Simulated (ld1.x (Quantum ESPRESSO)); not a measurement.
## Building the TM potential for Dy (PBE, scalar-relativistic).

ld1.x (Quantum ESPRESSO) 7.5 input, shortened:

```
&input
   title='Dy', zed=66., rel=1, dft='PBE', iswitch=3,
   config='[Xe] 4f10 5d0 6s2 6p0'
 /
 &inputp
   pseudotype=2, tm=.true., lloc=3,
   nlcc=.true., new_core_ps=.true., rcore=1.00
 /
4
5S  1  0   2.00   0.00  2.00  2.00  0.0
5P  2  1   6.00   0.00  2.25  2.25  0.0
5D  3  2   0.00   0.00  3.25  3.25  0.0
4F  4  3  10.00   0.00  1.40  1.40  0.0
 &test
   configts(1)='4f10 5s2 5p6 5d0 6s2 6p0'
 /
```

Occupied shells without a wave of their own: 6s. They enter only through the test configuration that unscreens the potential, and ld1.x also counts them in the model core charge.

All-electron outer shells of the reference configuration (PBE, scalar-relativistic, ld1.x):

```csv
shell,level (eV),outermost node (bohr),outermost maximum (bohr)
4p,-291.60,0.28,0.51
4d,-153.01,0.26,0.53
5s,-48.92,0.63,1.16
5p,-25.35,0.67,1.33
6s,-3.75,1.57,3.48
4f,-3.11,–,0.54
5d,-1.17,0.76,2.11
6p,-1.16,1.93,4.82
```

Q: Estimate the cutoffs (Ry, on a coarse ladder) from which the occupation-weighted sum of valence levels, in a spherical-Bessel basis at the reference potential, stays within 10 and 1 mRy of its value at 400 Ry.

A: 230 Ry and over 300 Ry.

Q: What does a ghost test show?

A: Ghost states, extra bound levels that the all-electron valence spectrum of the same l lacks: s at -431.1 eV, p at -174.6 eV. A true bound ghost makes a file unfit for plane-wave use. The logarithmic derivative shows an extra or strongly shifted pseudo pole above the reference energy (d near 1.36 Ry).

Q: Which valence shell sets the plane-wave cutoff?

A: 4f: its level needs 230 Ry to come within 1 mRy, against 90 Ry for 6s.

Its largest configuration-test error is -1305 meV (4f9 5s2 5p6 5d0 6s0 6p0), which is poor. 2 of 7 tests not solved or not reliable. Not counted: 4f10 5s2 5p6 5d0.5 6s1.5 6p0 (solver errors, printed error -9.4 eV); 4f11 5s2 5p6 5d0 6s0 6p0 (solver errors, printed error -3370 eV).

ld1.x takes every shell without a wave as core, so the model core holds the 6s electrons as well and exchange and correlation see them twice. This cancels in the reference configuration, but the file is broken for other ones, and its errors say nothing about a proper core correction.

Timing: the run behind this took 7.1 s of wall time on one thread (processor not recorded).
